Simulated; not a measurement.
The numbers below are computed, except where a source is named.
Hf+, configuration [Xe] 4f14 6s2 6d1 (not the ground configuration). Level of theory: scalar-relativistic Kohn-Sham, OLYP, spin-unpolarised, spherical densities, finite nucleus; Fermi nuclear charge, rms radius 5.347 fm (a radial shooting solver on a logarithmic mesh with Libxc functionals).

Local quantities along the radius. ELF = 1/(1 + alpha^2) is the electron localisation function; alpha = (tau - tau_W)/tau_unif compares the Pauli kinetic energy density with that of the uniform gas; s = |grad rho|/(2 (3 pi^2)^(1/3) rho^(4/3)) is the reduced gradient; -r V(r) is the screened charge that the Kohn-Sham potential presents (atomic units); 4 pi r^2 rho is in e/bohr. tau is taken from the large components.

r (bohr),ELF,alpha,s,-r V(r),4 pi r^2 rho
0.0006971,0.999,0.02269,1.068,71.74,3.846
0.0008181,0.999,0.02294,0.9738,71.68,4.965
0.0009677,0.999,0.02337,0.8892,71.61,6.470
0.001136,0.999,0.02398,0.8207,71.53,8.293
0.001343,0.999,0.02487,0.7601,71.44,10.71
0.001576,0.999,0.02602,0.7119,71.33,13.60
0.001865,0.999,0.02762,0.6704,71.20,17.36
0.002188,0.999,0.02963,0.6386,71.06,21.75
0.002589,0.999,0.03240,0.6127,70.88,27.31
0.003038,0.999,0.03590,0.5945,70.68,33.59
0.003594,0.998,0.04081,0.5820,70.44,41.25
0.004217,0.998,0.04714,0.5762,70.17,49.47
0.004989,0.997,0.05635,0.5763,69.83,58.88
0.005854,0.995,0.06875,0.5825,69.46,68.23
0.00687,0.993,0.08661,0.5947,69.03,77.42
0.008127,0.987,0.1147,0.6141,68.52,86.14
0.009537,0.976,0.1560,0.6387,67.94,92.72
0.01128,0.952,0.2252,0.6694,67.26,96.98
0.01324,0.901,0.3321,0.6997,66.50,98.00
0.01566,0.791,0.5134,0.7232,65.60,96.01
0.01838,0.625,0.7749,0.7211,64.61,92.16
0.02174,0.443,1.120,0.6684,63.44,88.14
0.02551,0.344,1.382,0.5586,62.20,86.89
0.03018,0.343,1.384,0.4137,60.76,90.76
0.03542,0.437,1.135,0.3117,59.23,100.1
0.0419,0.590,0.8339,0.2802,57.44,113.9
0.04916,0.704,0.6486,0.3106,55.55,126.0
0.0577,0.743,0.5880,0.3740,53.48,131.6
0.06825,0.691,0.6693,0.4481,51.10,127.1
0.08009,0.543,0.9182,0.4872,48.64,115.2
0.09474,0.377,1.286,0.4330,45.86,103.3
0.1112,0.354,1.352,0.2981,43.09,101.1
0.1315,0.495,1.011,0.2129,40.03,109.7
0.1543,0.663,0.7133,0.2489,36.99,118.7
0.1826,0.728,0.6117,0.3621,33.73,115.3
0.2143,0.637,0.7543,0.4898,30.57,96.07
0.2535,0.376,1.289,0.5323,27.17,71.42
0.2974,0.258,1.695,0.3415,24.00,59.52
0.349,0.411,1.197,0.1645,20.91,62.70
0.4129,0.646,0.7399,0.2018,17.73,70.20
0.4845,0.712,0.6359,0.3215,14.90,68.22
0.5732,0.646,0.7400,0.4582,12.27,54.65
0.6726,0.495,1.011,0.5580,10.11,38.58
0.7957,0.366,1.316,0.5726,8.230,25.98
0.9337,0.379,1.280,0.5304,6.814,19.11
1.105,0.494,1.012,0.5590,5.645,14.48
1.296,0.560,0.8858,0.6963,4.756,10.44
1.533,0.483,1.036,0.9291,3.973,6.446
1.799,0.281,1.599,1.152,3.335,3.633
2.129,0.145,2.433,1.176,2.842,2.016
2.498,0.179,2.140,1.006,2.547,1.348
2.931,0.371,1.302,1.020,2.381,1.002
3.467,0.333,1.416,1.268,2.133,0.6935
4.069,0.098,3.038,1.454,1.911,0.4503
4.814,0.032,5.519,1.328,1.731,0.2992
5.649,0.028,5.894,1.125,1.675,0.2331
6.682,0.032,5.484,1.405,1.630,0.1807
7.841,0.026,6.083,1.998,1.448,0.1194
9.276,0.015,8.156,2.910,1.399,0.06274
10.89,0.006,12.64,4.459,1.451,0.02748
12.88,0.002,24.77,8.062,1.460,0.008456
15.11,0.000,62.34,16.40,1.337,0.001805
17.88,0.000,234.1,39.99,1.181,0.0002097

On this mesh the ELF has minima near r = 0.030, 0.11, 0.30, 0.80, 2.1 bohr, which separate the shells, and maxima near 0.058 (0.74), 0.18 (0.73), 0.48 (0.71), 1.3 (0.56), 2.9 (0.37).

Self-consistent cycle (total energy in hartree, residual of the potential): 1: -15070.13605, 1e+01; 2: -15079.49854, 4e+00; 3: -15080.99935, 9e-01; 4: -15080.87590, 1e+00; 5: -15081.00208, 3e-01; 6: -15081.02405, 1e-01; 7: -15081.02674, 2e-02; 8: -15081.02685, 4e-03; 9: -15081.02685, 5e-04; 10: -15081.02685, 2e-04; 11: -15081.02685, 2e-05; 12: -15081.02685, 9e-06; 13: -15081.02685, 2e-07; 14: -15081.02685, 1e-07; 15: -15081.02685, 2e-08; 16: -15081.02685, 3e-09.

Timing: the calculation behind this took 0.17 s of wall time on one thread (processor not recorded).
